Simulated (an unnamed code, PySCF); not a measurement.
## A small calculation by hand: transport gap, exciton binding and injection barriers

C₂H₄N₂OSi, SMILES O[Si@H]1C=NC=N1.

Geometry optimised at r2SCAN-D4/def2-SVP. The structure was generated by enumeration; whether it is a known compound was not checked. Other conformers were not sampled.

Gas-phase, vertical values: ionisation energy 9.88 eV and electron affinity 0.70 eV from ΔSCF with CAM-B3LYP/def2-SVPD (unnamed code); S1 3.37 eV and T1 2.81 eV from TDA-CAM-B3LYP/def2-SVPD (PySCF). Assume, for the exercise, a film of permittivity 3.0, a cavity radius of 6.0 Å and electrodes of work function 5.3 eV (anode) and 3.6 eV (cathode), with aligned vacuum levels.

**Question.** Work out the fundamental gap and exciton binding energy in the gas phase, the levels in the film by Born's model, the injection barriers and the thermal weight of S1 against T1 at 298 K.

**Answer.** 
Fundamental gap IE − EA = 9.18 eV; exciton binding = gap − S1 = 5.81 eV.
Born polarisation P = (14.3996 eV Å / 2r)(1 − 1/ε) = 0.80 eV. Film: IE = 9.08 eV, EA = 1.50 eV, transport gap 7.58 eV; with S1 unchanged the binding falls to 4.21 eV.
Hole barrier IE − Φ(anode) = 3.78 eV; electron barrier Φ(cathode) − EA = 2.10 eV (a negative value means no barrier, and the level would pin).
ΔE(ST) = S1 − T1 = 0.56 eV, and the triplet has three sublevels, so the ratio S1/T1 is (1/3) exp(−ΔE/kT) = 1.1e-10 with kT = 0.02569 eV: too wide a gap for thermal return to the singlet. All inputs carry the errors of their functional, and relaxed states would shift them.
